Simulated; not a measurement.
IrH(CO)4 (C₄HIrO₄), relaxed as a singlet with RKS PBE-D4/def2-SVP, starting from the GFN2-xTB geometry. Force threshold 0.02 eV/Å.

In the def2 sets Ir takes a core potential; there is no spin–orbit coupling.

Start:

```xyz
10

Ir   -0.166    0.105    0.027
H    -1.471    0.933    0.246
C     1.427   -0.900   -0.235
O     2.385   -1.500   -0.387
C    -1.170   -1.382    0.779
O    -1.818   -2.211    1.227
C     0.673    1.394    1.219
O     1.105    2.183    1.925
C    -0.388    0.542   -1.856
O    -0.578    0.835   -2.945
```

```tsv
step	energy (eV)	largest force component (eV/Å)	SCF passes
1	-15173.6655	1.906	21
2	-15173.8805	0.919	30
3	-15173.8978	0.224	23
4	-15173.8988	0.128	23
5	-15173.8994	0.014	24
```

Force components are those of the run's own axes.

End:

```
atom    x (Å)    y (Å)    z (Å)
 Ir1  -0.1154   0.0734   0.0193
  H2  -1.4882   0.9452   0.2484
  C3   1.5414  -0.9765  -0.2556
  O4   2.5064  -1.5872  -0.4147
  C5  -1.1891  -1.3604   0.7826
  O6  -1.8787  -2.1689   1.2412
  C7   0.6410   1.4073   1.2188
  O8   1.0300   2.2290   1.9350
  C9  -0.4088   0.5584  -1.8436
 O10  -0.6385   0.8797  -2.9314
```

By distances, no bond broke or formed. The bond that changes most is Ir1–H2, from 1.56 to 1.64 Å (atoms count from 1).

No frequencies were taken in this run, so the end may be a saddle point.

Run time 8.5 s (4 threads of Intel Xeon Platinum 8259CL on a shared host).
